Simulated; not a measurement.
Gas-phase electronic energies from the program, PBE0-D4/def2-TZVP geometries. CBS: MP2 limit from def2 TZ/QZ plus the TZ coupled-cluster correction, frozen cores. This one scheme is used for every species. Functionals use def2-TZVPP. B3LYP here is the variant with VWN-RPA as its local correlation; programs differ in this. def2 core potentials past Kr. For Se, Zr outer-core shells are correlated without core-valence functions, which leaves a few kJ/mol of doubt a bond. Scalar relativity is left out up to krypton. One conformer a species, not always the lowest.

Reaction (formal exchange of groups at the Se–H bond): `[OH][Zr]([OH])([OH])[SeH]` + `C=C(C)CC` → `C[Se][Zr]([OH])([OH])[OH]` + `C=C(C)C`

Problem. Is it downhill or uphill in electronic energy at CCSD(T)/CBS, and by how much? (Best estimate.)

Solution. The program gave: Uphill: ΔE = +13.4 kJ/mol.

Problem. What do these levels give: PBE, BLYP, B3LYP, r2SCAN0, LC-ωPBE, RPA@PBE/def2-TZVPP, MP2/def2-SVP, HF/def2-TZVPP, CCSD/def2-TZVPP, MP2/def2-QZVPP, HF/CBS(def2), CCSD/CBS(def2)? (Estimate.)

Solution. Computed: PBE 9.1, BLYP 6.7, B3LYP 10.7, r2SCAN0 14.2, LC-ωPBE 17.5, RPA@PBE/def2-TZVPP 11.8, MP2/def2-SVP 27.3, HF/def2-TZVPP 18.7, CCSD/def2-TZVPP 14.8, MP2/def2-QZVPP 11.1, HF/CBS(def2) 19.1, CCSD/CBS(def2) 15.1 kJ/mol.

Largest T1 diagnostic among the species: 0.015.

At CCSD(T), def2-SVP lies +15.5 kJ/mol from the extrapolated value and def2-TZVPP −0.3 kJ/mol. From BLYP to BHLYP (50 % exact exchange), in def2-TZVPP and without D4, ΔE moves by +8.8 kJ/mol.

Wall-clock times of runs on species here (9 to 15 atoms): LC-wPBE/def2-TZVPP single point (4 runs), 1.8 to 9.5 s each on 2 to 4 threads, plus one NVIDIA H100 GPU for one of the runs; CCSD(T)/def2-TZVPP single point (4 runs), 19 s to 15 min each on 2 to 4 threads, plus one NVIDIA H100 GPU for one of the runs. They ran on AMD EPYC 7R13 or Arm Neoverse V1. The hosts and some GPUs were shared, and the program was a development build.
